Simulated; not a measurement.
Diphenyliodonium salts: PBE-D4/def2-SVP single points on relaxed structures, gas phase. Core potentials for I, no spin–orbit coupling. Binding counts from free atoms in the multiplicity of their measured ground term, without zero-point energy. Sets without diffuse functions give affinities that are too small. A dash marks a value that wasn't run or was left out as unsound. The structures are stationary points that may keep the symmetry of their start. Remarks come from the PBE and PBE0 runs and from stability tests at other levels; not every state was tested. A HOMO above zero comes from self-interaction error where the affinity is positive; where it is negative, or in multiply charged anions, the electron is unbound and held by the basis. HOMO above LUMO (over both spins), or a gap under 0.08 eV within one spin, warns that the state may not be the lowest or that an electron is smeared out.

(1) Estimate the order by gap (eV), lowest first.
A. diphenyliodonium dicyanamide (C14H10IN3) (singlet)
B. diphenyliodonium chloride (C12H10ClI) (singlet)
C. diphenyliodonium iodide (C12H10I2) (singlet)

(1) C (0.83), A (0.95), B (1.61).

In full:

```csv
species,atoms,state,geometry,HOMO (eV),LUMO (eV),gap (eV),vertical IE (eV),vertical EA (eV),vertical triplet (eV),binding per atom (eV),point group (within 0.1 Å),remarks
diphenyliodonium chloride (C12H10ClI),24,singlet,r2SCAN-D4/def2-SVP,-5.50,-3.89,1.61,7.87,1.63,1.36,4.99,–,HOMO above zero (-1 doublet)
diphenyliodonium iodide (C12H10I2),24,singlet,PBE-D4/def2-SVP,-5.10,-4.28,0.83,7.53,2.17,0.86,4.96,–,"restricted SCF unstable in HF, gap within one spin near zero (+1 doublet), HOMO above zero (-1 doublet)"
diphenyliodonium dicyanamide (C14H10IN3),28,singlet,PBE-D4/def2-SVP,-4.37,-3.41,0.95,–,–,–,5.26,Cs,"restricted SCF unstable in HF, HOMO above zero (-1 doublet)"
```

The gap (eV) runs from 0.83 (diphenyliodonium iodide) to 1.61 (diphenyliodonium chloride).

Cost: 15 of the runs behind this (inputs of 24 to 28 atoms) took 4.7 s to 1.9 min of wall time each (median 15 s), on 2 to 4 threads of various AMD EPYC and Arm Neoverse processors, plus one NVIDIA H100 GPU for 3 of the runs. For example: PBE-D4/def2-SVP single point (9 runs), 6.5 to 42 s each on 2 to 4 threads, plus one NVIDIA H100 GPU for one of the runs; PBE-D4/def2-SVP relaxation (2 runs), 67 s to 1.9 min each on 2 to 4 threads, plus one NVIDIA H100 GPU for one of the runs. The times give a sense of scale, and aren't a controlled comparison. The hosts and some GPUs were shared, and the program was a development build.
